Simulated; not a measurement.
Reactions of F$_{2}$H$_{2}$SeSi (`F[SiH](F)[SeH]`).

Computed with an electronic-structure code on PBE0-D4/def2-TZVP structures; ΔE is electronic, products minus reactants. CCSD(T)/CBS is the MP2 limit (def2-TZVPP, def2-QZVPP) plus CCSD(T) − MP2 in def2-TZVPP, frozen cores. This one scheme is used for every species, atoms too. DFT in def2-TZVPP. No spin–orbit coupling; open shells (•) take unrestricted orbitals. Spin–orbit coupling would lower the free atoms: a little for F, Si; clearly for Se. Bonds to Se are less sure, by a few kJ/mol each and by 10 to 20 or more in all where they break to atoms, as the def2 sets lack core-valence functions. Scalar relativity is left out up to krypton. One conformer a species, not always the lowest.

```
                                                                     reaction  PBE-D4 (kJ/mol)  CCSD(T)/CBS(def2) (kJ/mol)
               `F[SiH](F)[SeH]` + `C=C[SiH2]S` → `C=C[SiH2]S[SiH](F)F` + H₂Se              -13                         -11
                                           `F[SiH](F)[SeH]` → `F[Si]F` + H₂Se              195                         205
                                   `F[SiH](F)[SeH]` → 2 F• + 2 H• + Se• + Si•             2139                        2149
                                       `F[SiH](F)[SeH]` → F• + `F[SiH][SeH]`•              652                         676
               `F[SiH](F)[SeH]` + `C=C[SiH2]O` → `C=C[SiH2]O[SiH](F)F` + H₂Se              -68                         -84
                                 `F[SiH](F)[SeH]` + H₂ → `F[SiH2][SeH]` + H–F              121                         126
`F[SiH](F)[SeH]` + `[NH]1[AlH][SiH2]1` → `[SeH][SiH]1[NH][AlH]1` + `F[SiH2]F`              -15                         -17
               `F[SiH](F)[SeH]` + `CN[SiH2]O` → `CN([SiH2]O)[SiH](F)F` + H₂Se              -14                         -25
               `F[SiH](F)[SeH]` + `N[SiH](O)O` → `O[SiH](O)N[SiH](F)F` + H₂Se              -15                         -25
                `F[SiH](F)[SeH]` + `N[SiH2]F` → `N[SiH](F)[SeH]` + `F[SiH2]F`                2                          -1
```

Largest T1 diagnostic: 0.015, for `F[Si]F`.

Wall times of runs on species here (2 to 14 atoms): PBE-D4/def2-TZVPP single point (20 runs), 0.1 to 7.5 s each on 2 to 4 threads, plus one NVIDIA H100 GPU for 4 of the runs; CCSD(T)/def2-QZVPP single point (6 runs), 0.15 to 16 s each on 2 to 4 threads, plus one NVIDIA H100 GPU for one of the runs; CCSD(T)/def2-TZVPP single point (20 runs), 0.1 s to 5.7 min each on 2 to 4 threads, plus one NVIDIA H100 GPU for 5 of the runs; PBE0-D4/def2-TZVP vibrational analysis (16 runs), 0.15 s to 4 min each on 2 to 4 threads. They ran on various AMD EPYC and Arm Neoverse processors (where recorded). Some hosts and some GPUs were shared, so the times are rough. The program was a development build.
